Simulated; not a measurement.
Program: an electronic-structure code.

input.yaml

```yaml
crystal:
  periodic: [false, false, false]
  atoms:
    - { symbol: C, position_ang: [0.350362, 1.049299, -0.161323] }
    - { symbol: O, position_ang: [0.416293, -0.019225, 0.730016] }
    - { symbol: Cd, position_ang: [-0.488601, -1.728657, 0.418879] }
    - { symbol: F, position_ang: [-1.319981, -3.455374, 0.245079] }
    - { symbol: H, position_ang: [0.768277, 0.826015, -1.164598] }
    - { symbol: H, position_ang: [-0.674976, 1.44375, -0.316771] }
    - { symbol: H, position_ang: [0.500362, 1.149299, -0.161323] }
basis:
  gaussian: { orbitals: def2-SVP }
hamiltonian:
  xc: pbe0
neb:
  order_check: false
  images: 5
  f_tol: 0.05
  max_iterations: 8
  optimiser: lbfgs
  climbing: true
  final_atoms:
    - { symbol: C, position_ang: [0.36161514, 1.03228599, -0.23397017] }
    - { symbol: O, position_ang: [0.60051049, -0.31544302, -0.49225773] }
    - { symbol: Cd, position_ang: [-0.46864707, -1.76202851, 0.2814888] }
    - { symbol: F, position_ang: [-1.42886779, -3.28303975, 0.96516448] }
    - { symbol: H, position_ang: [1.10474171, 1.63250273, -0.79127749] }
    - { symbol: H, position_ang: [-0.63784469, 1.38372155, -0.56354084] }
    - { symbol: H, position_ang: [0.46849322, 1.312012, 0.83438295] }
  initial_path: idpp
```

Command:

```bash
$ dft run input.yaml --threads 1 --pin off --max-ram 2048MiB --backend cpu --events-out ev --progress --plain --runs-dir out
```

Question: What happens when this is run, and what is wrong with the input?

Answer: The last atom was typed 0.18 Å from the first. The program accepted the input, but its numbers aren't properties of this system. The run was cut off at its time limit.

```
WARN: NEB end point (image 0): max|allowed force component| = 1.662e3 eV/Å (the criterion of neb.relax_end_points is 1.000e-2). That is over neb.f_tol: it is no minimum, so the barrier can be far off. Relax it first
NEB end point (image 6): max|allowed force component| = 9.514e-4 eV/Å (the criterion of neb.relax_end_points is 1.000e-2)
NEB iter   1: max|band force component| = 3.366e2 eV/Å  barrier→ = 0.0000 eV  barrier← = 232.9097 eV  Δτ_max = 0.2000 Å  (202 SCF iters)
NEB iter   2: max|band force component| = 5.128e1 eV/Å  barrier→ = 0.0000 eV  barrier← = 232.9097 eV  Δτ_max = 0.0409 Å  (162 SCF iters)
NEB iter   3: max|band force component| = 3.115e1 eV/Å  barrier→ = 0.0000 eV  barrier← = 232.9097 eV  Δτ_max = 0.0696 Å  (160 SCF iters)
NEB iter   4: max|band force component| = 1.304e1 eV/Å  barrier→ = 0.0000 eV  barrier← = 232.9097 eV  Δτ_max = 0.0524 Å  (164 SCF iters)
NEB iter   5: max|band force component| = 6.472e0 eV/Å  barrier→ = 0.0000 eV  barrier← = 232.9097 eV  Δτ_max = 0.0563 Å  (164 SCF iters)
Error: SIGTERM received: run cancelled behind 268 evaluations of the mean field
```

The PBE0/def2-SVP path search behind this (7 atoms in its input) was stopped at its time limit after 90 s of wall time on one thread of Intel Xeon Platinum 8488C (Sapphire Rapids), with a peak memory of 0.19 GiB. The host was shared with other jobs. The program was a development build.
